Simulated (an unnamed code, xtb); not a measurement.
**Two structures of C2H2FSe+**

We compare X, a singlet given by its coordinates, with Y, `FC1=[Se+]C1`, a singlet. Both are isolated ions in the gas phase, relaxed with r2SCAN-D4/def2-SVP.

X (Å):

| atom | x (Å) | y (Å) | z (Å) |
| --- | --- | --- | --- |
| C | 0.8542 | 0.3579 | 0.6892 |
| C | 1.4441 | -0.2096 | 1.8772 |
| F | 1.4192 | 0.1260 | -0.4589 |
| Se | 0.0969 | -1.3263 | 1.7638 |
| H | 0.1291 | 1.1852 | 0.6943 |
| H | 2.3598 | -0.1017 | 2.4767 |

Close contacts (Å): C1–C2 1.44, C1–F3 1.30, C1–Se4 2.14, C2–Se4 1.75, C1–H5 1.10, C2–H6 1.10.

Y (Å):

```yaml
atoms:
  - { symbol: C, position_ang: [-0.7924, -0.5304, -0.1921] }
  - { symbol: C, position_ang: [0.1880, -0.1984, 0.7983] }
  - { symbol: F, position_ang: [0.6617, 0.8458, 1.3261] }
  - { symbol: Se, position_ang: [0.3512, -1.9503, 0.8624] }
  - { symbol: H, position_ang: [-0.5411, -0.4502, -1.2610] }
  - { symbol: H, position_ang: [-1.8614, -0.5245, 0.0708] }
```

Problem. Which of the two would you expect CCSD(T)/def2-TZVP electronic energies to favour?

Solution. Structure Y; the calculation gives E(Y) − E(X) = −0.088 eV.

The same difference at several levels:

```csv
level,geometry,E(Y) − E(X) (eV),departure from the last row (eV),"job, with rough time for the two"
r2SCAN-D4/def2-SVP,r2SCAN-D4/def2-SVP,−0.197,−0.110,"optimisation, 17 s"
HF/def2-TZVP,r2SCAN-D4/def2-SVP,−0.137,−0.049,part of the CCSD(T) run
MP2/def2-TZVP,r2SCAN-D4/def2-SVP,−0.071,+0.017,part of the CCSD(T) run
CCSD(T)/def2-TZVP,r2SCAN-D4/def2-SVP,−0.088,,"single point, 65 s"
```

The levels shown agree on the order. The largest departure from CCSD(T)/def2-TZVP is that of r2SCAN-D4/def2-SVP, 0.110 eV. Levels run at GFN2-xTB geometries aren't shown.

With harmonic frequencies from r2SCAN-D4/def2-SVP (ideal gas, rigid rotor, one conformer each, 298.15 K, 1 atm): the zero-point term adds +0.011 eV; ΔH is −0.078 and ΔG −0.073 eV.

The correlated steps freeze 12 core orbitals; the filled d shell of Se is correlated, in a basis made for valence electrons. Mirror images aren't counted in ΔG. Codes used: unnamed code; the last row on 2 threads of Arm Neoverse V1 on a shared host.
